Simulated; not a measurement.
Values are calculated unless marked as measured or tabulated.
Species: La LVI. Configuration: [He].

Level of theory: Dirac Kohn-Sham, RPBE, spin-unpolarised, spherical densities, point nucleus (a radial shooting solver on a logarithmic mesh with Libxc functionals).

Energy parts (eV):
total: -91574.65
kinetic: 100663.70
electron-nucleus: -193265.23
Hartree: 2063.19
exchange-correlation: -1036.31

Orbitals (lengths in bohr, moments of r in powers of bohr; <r^-3> diverges for s and p1/2):
orbital,occ.,eigenvalue (eV),<r^4>,<r^-3>,<1/r>
1s1/2,2,-44890.76,1.854e-06,-,62.30
2s1/2,0,-11130.49,0.0002344,-,15.73
2p1/2,0,-11036.90,0.0001366,-,15.63
2p3/2,0,-10540.32,0.0001659,7958,14.24

The highest occupied level is 1s1/2 at -44891 eV. Summed over all electrons, <r^2> = 0.001684 bohr^2, which gives a Langevin (diamagnetic) susceptibility term of -0.00133 x 10^-6 cm^3/mol. The density falls to 0.001 e/bohr^3 at r = 0.16 bohr.

The run behind this took 0.02 s of wall time on one thread of AMD EPYC 7R43. The host was shared with other jobs.
